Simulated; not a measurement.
A set of 12 reactions (substitution), with CCSD(T)/CBS values in kJ/mol:

```json
{"reaction": "`C[SiH](N)[GaH2]` + `C=C[Si](N)(O)Cl` → `C=C[Si](N)(Cl)OC` + `N[SiH2][GaH2]`", "ΔE": "96.5"}
{"reaction": "`CCCCC(C)CC` + `OCF` → `CCOCF` + `CCCCCC`", "ΔE": "36.0"}
{"reaction": "`C#CCC(=O)O` + `NCS` → `C#CSCN` + `CC(=O)O`", "ΔE": "-25.5"}
{"reaction": "`C[SiH2]N[SiH2]F` + `[O]=[Mo](=[O])([OH])[F]` → `C[O][Mo](=[O])(=[O])[F]` + `F[SiH2]N[SiH3]`", "ΔE": "90.1"}
{"reaction": "`C[SiH](N)[GeH2][NH2]` + `[OH][In]([OH])[SH]` → `C[O][In]([OH])[SH]` + `N[SiH2][GeH2][NH2]`", "ΔE": "114.7"}
{"reaction": "`CCCC(=O)N(C)C` + `C[Si](O)(O)Br` → `CO[Si](C)(O)Br` + `CCC(=O)N(C)C`", "ΔE": "58.1"}
{"reaction": "`CNBCl` + `[OH][Sc]([F])[F]` → `C[O][Sc]([F])[F]` + `NBCl`", "ΔE": "18.8"}
{"reaction": "`[F][Al]([F])[O]CC(F)(F)F` + `C[SeH]` → `C[Se]C(F)(F)F` + `C[O][Al]([F])[F]`", "ΔE": "56.5"}
{"reaction": "`NCB1C=N1` + `N[SiH2]N` → `NCN[SiH2]N` + `B1C=N1`", "ΔE": "52.3"}
{"reaction": "`B[SiH2][SiH](C)Cl` + `OC(S)S` → `CSC(O)S` + `B[SiH2][SiH2]Cl`", "ΔE": "54.4"}
{"reaction": "`CCCBS` + `[OH][AlH2]` → `CC[O][AlH2]` + `CBS`", "ΔE": "40.3"}
{"reaction": "`BC[N](B)[AlH2]` + HBr → `BCBr` + `B[NH][AlH2]`", "ΔE": "-44.3"}
```

Calculated with an electronic-structure code (gas phase, PBE0-D4/def2-TZVP geometries, no zero-point term in ΔE). CCSD(T)/CBS is the MP2 limit (def2-TZVPP, def2-QZVPP) plus CCSD(T) − MP2 in def2-TZVPP, frozen cores. This one scheme is used for every species. Functionals use def2-TZVPP. B3LYP here is the variant with VWN-RPA as its local correlation; programs differ in this. Elements past krypton have def2 core potentials. For Br, Ga, Ge, In, Mo, Sc, Se outer-core shells are correlated without core-valence functions, which leaves a few kJ/mol of doubt a bond. Scalar relativity is left out up to krypton. Each species was taken in one conformer, which may not be the lowest. Close contacts that the SMILES don't draw, and that count in the energies: F···Al 2.03 Å in `[F][Al]([F])[O]CC(F)(F)F`; Cl···B 2.25 Å in `B[SiH2][SiH](C)Cl`; Cl···B 2.28 Å in `B[SiH2][SiH2]Cl`; Br···B 2.32 Å in `BCBr`.

Give the mean, mean absolute and largest difference (level minus CCSD(T)/CBS, kJ/mol) for: PBE-D4, r2SCAN-D4, B3LYP-D4, ωB97X-V, ωB97M-V, PBE, PBE0, B3LYP, HF/def2-TZVPP, SCS-MP2/def2-TZVPP, CCSD(T)/def2-TZVPP, HF/def2-QZVPP, MP2/def2-QZVPP, SCS-MP2/def2-QZVPP. (Best estimate.)

The calculation gave: 
```json
{"level": "PBE-D4", "mean": "-4.6", "mean absolute": "5.1", "largest": "-16.2"}
{"level": "r2SCAN-D4", "mean": "-2.7", "mean absolute": "3.9", "largest": "-15.6"}
{"level": "B3LYP-D4", "mean": "-6.3", "mean absolute": "7.3", "largest": "-11.4"}
{"level": "ωB97X-V", "mean": "-3.1", "mean absolute": "4.4", "largest": "-8.3"}
{"level": "ωB97M-V", "mean": "-0.5", "mean absolute": "2.2", "largest": "-5.2"}
{"level": "PBE", "mean": "-5.9", "mean absolute": "6.7", "largest": "-14.8"}
{"level": "PBE0", "mean": "-2.8", "mean absolute": "3.7", "largest": "-8.9"}
{"level": "B3LYP", "mean": "-8.1", "mean absolute": "8.4", "largest": "-18.4"}
{"level": "HF/def2-TZVPP", "mean": "-7.9", "mean absolute": "11.7", "largest": "-23.9"}
{"level": "SCS-MP2/def2-TZVPP", "mean": "-2.8", "mean absolute": "2.8", "largest": "-6.2"}
{"level": "CCSD(T)/def2-TZVPP", "mean": "-1.2", "mean absolute": "1.8", "largest": "-3.9"}
{"level": "HF/def2-QZVPP", "mean": "-8.0", "mean absolute": "12.2", "largest": "-24.1"}
{"level": "MP2/def2-QZVPP", "mean": "1.5", "mean absolute": "4.0", "largest": "6.8"}
{"level": "SCS-MP2/def2-QZVPP", "mean": "-2.0", "mean absolute": "2.0", "largest": "-5.6"}
```

The largest T1 diagnostic in the set is 0.025, for `[O]=[Mo](=[O])([OH])[F]` (customary mark 0.02).

CCSD(T)/CBS is a level of theory with its own doubt, and the functionals carry their triple-zeta basis error, so these figures describe this set and don't rank the functionals.

Wall times of runs on species here (2 to 26 atoms): PBE-D4/def2-TZVPP single point (48 runs), 0.55 to 14 s each on 2 to 6 threads, plus one NVIDIA H100 GPU for 9 of the runs; B3LYP-D4/def2-TZVPP single point (48 runs), 0.55 to 19 s each on 2 to 6 threads, plus one NVIDIA H100 GPU for 9 of the runs; B97M-V/def2-TZVPP single point (35 runs), 1.4 to 18 s each on 2 to 6 threads, plus one NVIDIA H100 GPU for 3 of the runs; CCSD(T)/def2-QZVPP single point (5 runs), 6.5 s to 6 min each on 2 threads, plus one NVIDIA H100 GPU for 2 of the runs; PBE0-D4/def2-TZVP relaxation (48 runs), 2.5 s to 2.2 min each on 2 to 6 threads, plus one NVIDIA H100 GPU for 12 of the runs; PBE0-D4/def2-TZVP vibrational analysis (32 runs), 3.5 s to 5.9 min each on 2 to 4 threads, plus one NVIDIA H100 GPU for 2 of the runs. They ran on various AMD EPYC, Arm Neoverse and Intel Xeon processors (where recorded). Some hosts and some GPUs were shared with other jobs. The program was a development build.
